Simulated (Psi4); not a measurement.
Here is a job for Psi4.
```
memory 2 GB

molecule mol {
0 3
  Si   -0.006391   -0.001951    0.085235
  H     0.045667    1.283842   -0.567511
  H     0.043812   -1.256535   -0.625785
}

set basis 3-21g
set reference uhf

energy('scf')
print_variables()
```

### Question
Predict the number of basis functions from Psi4 with HF/3-21G.

### Answer
17

### Question
What is the computed nuclear repulsion energy (HF/3-21G)?

### Answer
10.4769 Eh

### Question
Give the <S^2> at the level HF/3-21G.

### Answer
2.007

These values belong to the state on which the SCF converged, which isn't shown to be the lowest.
